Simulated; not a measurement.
Reactions of BFH₄O₂Si (`O[SiH2]OBF`).

Calculated with an electronic-structure code (gas phase, PBE0-D4/def2-TZVP geometries, no zero-point term in ΔE). CCSD(T)/CBS adds triple-zeta CCSD(T) − MP2 to the extrapolated MP2 energy (def2 sets, frozen cores). This one scheme is used for every species. Functionals use def2-TZVPP. For Se outer-core shells are correlated without core-valence functions, which leaves a few kJ/mol of doubt a bond. Scalar relativity is left out up to krypton. Each species was taken in one conformer, which may not be the lowest.

| reaction | r2SCAN-D4 (kcal/mol) | B2PLYP (kcal/mol) | ωB97M-V (kcal/mol) |
| --- | --- | --- | --- |
| `O[SiH2]OBF` + `OCO` → `O[SiH2]C(O)O` + `OBF` | 29.9 | 31.6 | 29.7 |
| `O[SiH2]OBF` + `O[SiH3]` → `FBO[SiH3]` + `O[SiH2]O` | -1.1 | -1.3 | -1.2 |
| `O[SiH2]OBF` + `C=C(N)[SiH3]` → `C=C([SiH3])NBF` + `O[SiH2]O` | 2.9 | 3.2 | 2.5 |
| `O[SiH2]OBF` + `C[SiH](O)F` → `C[SiH](F)O[SiH2]O` + `OBF` | -6.0 | -5.6 | -6.1 |
| `O[SiH2]OBF` + `OBO` → `OBOBF` + `O[SiH2]O` | 5.5 | 5.4 | 5.5 |
| `O[SiH2]OBF` + `O[SiH2]S` → `O[SiH2]O[SiH2]S` + `OBF` | -5.6 | -5.0 | -5.8 |
| `O[SiH2]OBF` + `C#C[SeH]` → `C#C[Se]BF` + `O[SiH2]O` | 17.6 | 18.8 | 18.9 |
| `O[SiH2]OBF` + `OCO` → `OCO[SiH2]O` + `OBF` | -1.2 | -0.6 | -1.3 |
| `O[SiH2]OBF` + CH₃OH → `COBF` + `O[SiH2]O` | -2.2 | -2.2 | -2.1 |
| `O[SiH2]OBF` + `OCCO` → `OCBF` + `OCO[SiH2]O` | 40.8 | 41.9 | 40.7 |

Give the CCSD(T)/CBS values in the same order. (Best estimate.)

The calculation gave: 30.7, -1.2, 2.1, -6.1, 5.2, -5.8, 17.6, -0.8, -1.9, 41.9 kcal/mol.

Largest T1 diagnostic: 0.014, for `OBOBF`.

Wall-clock times of runs on species here (5 to 13 atoms): PBE0-D4/def2-TZVPP single point (22 runs), 0.9 to 4.9 s each on 2 to 4 threads, plus one NVIDIA H100 GPU for one of the runs; PBE0-D4/def2-TZVP vibrational analysis (14 runs), 22 s to 5.7 min each on 2 to 4 threads. They ran on various AMD EPYC, Arm Neoverse and Intel Xeon processors (where recorded). Some hosts and some GPUs were shared, so the times are rough. The program was a development build.
